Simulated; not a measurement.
Consider the substitution at a C–C bond: `CCNN` + `FC1BN1` → `CN1BC1F` + `CNN`.

Gas-phase electronic energies from the program, PBE0-D4/def2-TZVP geometries. CCSD(T)/CBS adds triple-zeta CCSD(T) − MP2 to the extrapolated MP2 energy (def2 sets, frozen cores). Functionals use def2-TZVPP. One conformer a species, not always the lowest.

```
           level  ΔE (eV)
         LC-ωPBE     0.18
CCSD(T)/def2-SVP     0.15
   HF/def2-TZVPP     0.13
   HF/def2-QZVPP     0.13
```

(1) What does CCSD(T)/CBS give? (Best estimate.)

Largest T1 diagnostic among the species: 0.014.

Results:

(1) Computed: +0.19 eV. The listed levels differ from it by -0.01, -0.04, -0.06, -0.06 eV.

From BLYP to BHLYP (50 % exact exchange), in def2-TZVPP and without D4, ΔE moves by +0.05 eV. In def2-TZVPP, CCSD(T) changes the Hartree–Fock value by +0.05 eV (the triples alone add +0.00 eV) and MP2 changes it by +0.05 eV. Leaving LDA and LC-ωPBE aside and taking each functional with its dispersion term where it has one, the values, not all of them listed here, spread over 0.09 eV, from BLYP-D4 to ωB97M-V. LDA lies +0.05 eV from PBE without D4.

CCSD(T)/CBS has its own doubt, a few kJ/mol and more with outer-core shells, so smaller differences from it don't rank the levels.

Wall-clock times of runs on species here (7 to 12 atoms): BLYP-D4/def2-TZVPP single point (4 runs), 0.8 to 8.5 s each; PBE0-D4/def2-TZVP vibrational analysis (4 runs), 48 s to 9.2 min each. They ran on 2 to 4 threads of various AMD EPYC and Arm Neoverse processors (where recorded). Some hosts were shared, so the times are rough. The program was a development build.
